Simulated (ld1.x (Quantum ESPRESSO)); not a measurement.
# Logarithmic derivatives: Li (Z = 3), ultrasoft

- Element: Li (Z = 3)
- Generator: ld1.x (Quantum ESPRESSO) 7.5
- Type: ultrasoft
- Functional: LDA (PZ)
- Relativity: scalar-relativistic
- Frozen core: none
- Valence charge: 3
- Reference configuration: 1s2 2s1 2p0
- Partial waves: 1s (bound): rcut 0.90, rcutus 1.10 bohr; 2s (bound): rcut 0.90, rcutus 1.10 bohr; 2p (bound, empty): rcut 3.25, rcutus 4.50 bohr; 2p channel at 0.3 Ry: rcut 3.25, rcutus 4.50 bohr
- Local potential: all-electron potential smoothed inside 2.10 bohr (lloc = -1)
- Core correction: none
- Augmentation charge: PSQ, radius 0.95 bohr

The phase is arctan(r·u′/u) with u = r·R(r), unwrapped; energies in Ry, scanned from -6 to 5 Ry. A pole is an energy at which the radial function vanishes at the test radius. The pseudo phase is shifted by a multiple of π to meet the all-electron one at the reference energy, and phase errors are pseudo minus all-electron; the curves can meet again beyond the range given. Levels narrower than the energy grid can be missing from the lists of poles.

Task: For each channel, where are the poles, and over which energies does the pseudopotential scatter like the atom?

Result:

```json
{"channel": "s", "radius (bohr)": "4.93", "reference energy (Ry)": "-0.21", "poles, all-electron": "-0.01, 1.59, 4.16", "poles, pseudo": "-0.01, 1.59, 4.18", "unbroken range about the reference energy with phases within 0.05 rad": "below 2.7", "phase error 1 Ry above the reference energy (rad)": "+0.002"}
{"channel": "p", "radius (bohr)": "4.93", "reference energy (Ry)": "-0.08", "poles, all-electron": "0.17, 1.51, 3.73", "poles, pseudo": "0.17, 1.47, 3.27", "unbroken range about the reference energy with phases within 0.05 rad": "below 1.9", "phase error 1 Ry above the reference energy (rad)": "-0.010"}
```

Phases in the p channel:

| E (Ry) | all-electron | pseudo |
| --- | --- | --- |
| -6.00 | 1.487 | 1.487 |
| -5.48 | 1.483 | 1.483 |
| -4.96 | 1.478 | 1.478 |
| -4.44 | 1.473 | 1.473 |
| -3.92 | 1.466 | 1.466 |
| -3.40 | 1.458 | 1.458 |
| -2.88 | 1.448 | 1.448 |
| -2.36 | 1.435 | 1.435 |
| -1.84 | 1.415 | 1.415 |
| -1.32 | 1.384 | 1.384 |
| -0.80 | 1.319 | 1.319 |
| -0.28 | 1.003 | 1.003 |
| 0.24 | -1.649 | -1.649 |
| 0.76 | -3.414 | -3.432 |
| 1.28 | -4.637 | -4.646 |
| 1.80 | -4.791 | -4.824 |
| 2.32 | -5.149 | -6.770 |
| 2.84 | -7.620 | -7.771 |
| 3.36 | -7.803 | -7.867 |
| 3.88 | -7.872 | -7.944 |
| 4.40 | -7.945 | -8.130 |
| 4.92 | -8.193 | -10.415 |

The run behind this took 0.79 s on one thread (processor not recorded).
